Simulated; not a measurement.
Values are calculated unless marked as measured or tabulated.
The actinium ion Ac74+, configuration [Ne] 3s2 3p3 (the NIST ground configuration). Level of theory: scalar-relativistic Kohn-Sham, exchange-only LDA, spin-polarised, spherical densities, point nucleus; open shells are filled with parallel spins first (spin-orbit coupling, left out, can overturn this in heavy ions) (a radial shooting solver on a logarithmic mesh with Libxc functionals).

Normalised radial functions P(r) = r R(r), r in bohr:

| r | 2p up | 3s down |
|---|---|---|
| 0.0007009 | 0.0199 | 0.4397 |
| 0.0009653 | 0.0334 | 0.5447 |
| 0.001329 | 0.0559 | 0.6670 |
| 0.001831 | 0.0934 | 0.8036 |
| 0.002521 | 0.1556 | 0.9458 |
| 0.003472 | 0.2580 | 1.0754 |
| 0.004781 | 0.4234 | 1.1604 |
| 0.006584 | 0.6844 | 1.1505 |
| 0.009067 | 1.0799 | 0.9784 |
| 0.01259 | 1.6612 | 0.5603 |
| 0.01733 | 2.4003 | -0.1135 |
| 0.02387 | 3.2241 | -0.9575 |
| 0.03287 | 3.9116 | -1.6656 |
| 0.04527 | 4.1236 | -1.7207 |
| 0.06234 | 3.5842 | -0.6783 |
| 0.08585 | 2.3916 | 1.2353 |
| 0.1182 | 1.1108 | 2.8000 |
| 0.1628 | 0.3136 | 2.7588 |
| 0.2242 | 0.0446 | 1.4509 |
| 0.3113 | 0.0023 | 0.3551 |
| 0.4286 | 0.0000 | 0.0350 |

2p up: eigenvalue -23099 eV, 0 radial nodes, <r> = 0.0549 bohr, 90 % of the charge inside 0.0896 bohr. 3s down: eigenvalue -10494.6 eV, 2 radial nodes at r = 0.0165, 0.0705 bohr, <r> = 0.145 bohr, 90 % of the charge inside 0.212 bohr.

Time and hardware: the calculation behind this needed 0.13 s of wall time on one thread (processor not recorded).
